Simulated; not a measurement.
Results of a calculation; reference values are marked as such.
The hassium ion Hs90+, configuration [Ar]. Code: a radial shooting solver on a logarithmic mesh with Libxc functionals. Model: Dirac Kohn-Sham, PBE, spin-unpolarised, spherical densities, point nucleus.

Normalised radial functions P(r) = r R(r) (large component), r in bohr:

r	1s1/2	3p3/2
0.0009887	4.3016	0.0224
0.001217	4.7700	0.0324
0.001511	5.2788	0.0475
0.001875	5.7977	0.0692
0.002309	6.2898	0.0990
0.002865	6.7675	0.1428
0.003556	7.1780	0.2043
0.004413	7.4790	0.2896
0.005434	7.6208	0.4008
0.006744	7.5659	0.5534
0.00837	7.2626	0.7499
0.01039	6.6862	0.9922
0.01279	5.8802	1.2623
0.01587	4.8332	1.5586
0.0197	3.6709	1.8250
0.02445	2.5280	1.9852
0.0301	1.5743	1.9417
0.03736	0.8311	1.5823
0.04637	0.3646	0.8279
0.05709	0.1328	-0.2455
0.07085	0.0353	-1.5319
0.08794	0.0066	-2.6394
0.1091	0.0008	-3.1710
0.1344	0.0001	-2.9491
0.1668	0.0000	-2.1244
0.207	0.0000	-1.1521
0.2569	0.0000	-0.4480
0.3163	0.0000	-0.1236
0.3925	0.0000	-0.0201

1s1/2: eigenvalue -183450 eV, 0 radial nodes, <r> = 0.0104 bohr, 90 % of the charge inside 0.0198 bohr. 3p3/2: eigenvalue -14151.9 eV, 1 radial node at r = 0.0547 bohr, <r> = 0.119 bohr, 90 % of the charge inside 0.178 bohr.

Cost: the calculation behind this took 0.06 s (wall time) on one thread (processor not recorded).
